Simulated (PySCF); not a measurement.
**Electron correlation in Hs⁹⁶⁺ (hassium, charge +96)**

Starting occupation: [Ne] 3s2. All numbers are calculated (PySCF 2.14, X2C-1e with screened-nucleus spin-orbit coupling, Gaussian nucleus, in an uncontracted even-tempered set (16 s from 17 bohr⁻², ratio 2.6; 15 p from 22 bohr⁻², ratio 2.6; 6 d from 22 bohr⁻², ratio 2.8; 4 f from 290 bohr⁻², ratio 2.8)). Frozen: 1s2; 10 electrons correlated; the 48 highest virtual spinors left out.

MP2 pair energies summed by pair of shells (mhartree):

| pair | energy | share (%) |
| --- | --- | --- |
| 3s1/2-3s1/2 | -124.08 | 21.1 |
| 2p1/2-2p3/2 | -116.36 | 19.8 |
| 2p3/2-2p3/2 | -107.82 | 18.4 |
| 2p3/2-3s1/2 | -64.50 | 11.0 |
| 2p3/2-2s1/2 | -52.34 | 8.9 |
| 2p1/2-2s1/2 | -36.47 | 6.2 |
| 2p1/2-2p1/2 | -31.29 | 5.3 |
| 2p1/2-3s1/2 | -24.30 | 4.1 |
| 2s1/2-2s1/2 | -17.09 | 2.9 |
| 2s1/2-3s1/2 | -13.32 | 2.3 |

Total MP2 correlation energy: -587.58 mhartree.

The virtual space was cut to 54 spinors, which keep -498.68 of the -587.58 mhartree of MP2 correlation.

```csv
level,correlation energy (mhartree)
CCSD,-541.70
(T),-0.54
CCSD(T),-542.24
```

Diagnostics: T1 = 4.1e-05, largest double amplitude 0.073.

Task: Is a single reference adequate?

Result: Mostly. T1 lies below 0.03, but a double amplitude of this size points to a near-degeneracy that CCSD handles and MP2 describes poorly.

The coupled-cluster values are those of the cut space; adding the MP2 remainder, -88.90 mhartree, estimates the full space.

At this charge the one-electron X2C treatment keeps the bare 1/r₁₂, with no two-electron picture change or Breit term. The effect here is smaller than on the frozen 1s shell.
